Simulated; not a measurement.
Task: These are the eigenvalues of the occupied orbitals of an atom or ion with whole-number occupations (hartree). Method: scalar-relativistic Kohn-Sham, BLYP, spin-unpolarised, spherical densities, finite nucleus; Fermi nuclear charge, rms radius of each element as measured or else 0.836 A^(1/3) + 0.57 fm; computed with a radial shooting solver on a logarithmic mesh with Libxc functionals.

orbital  eigenvalue
1s        -3522.994
2s        -638.7509
2p        -543.5165
3s        -155.8403
3p        -128.8079
3d        -102.4287
4s        -36.68639
4p        -27.82947
4d        -17.94908
4f         -7.13915
5s         -6.84160
5p         -4.28500
5d         -1.44796
6s         -0.70657
6p         -0.23922

Which element is it, and in what charge state? The configuration may be excited.

Result: Z = 85, astatine, charge 0: At in [Hg] 6p5. The list shows which subshells hold electrons but not how many an open one holds; the 1s level, -3523 hartree, gives Z - s = 83.9 by -(Z - s)^2/2, which with screening and relativity narrows Z to a few neighbours, and the depths of the outer levels then fix element, charge and occupations together.

Timing: the run behind this needed 0.18 s of wall time on one thread (processor not recorded).
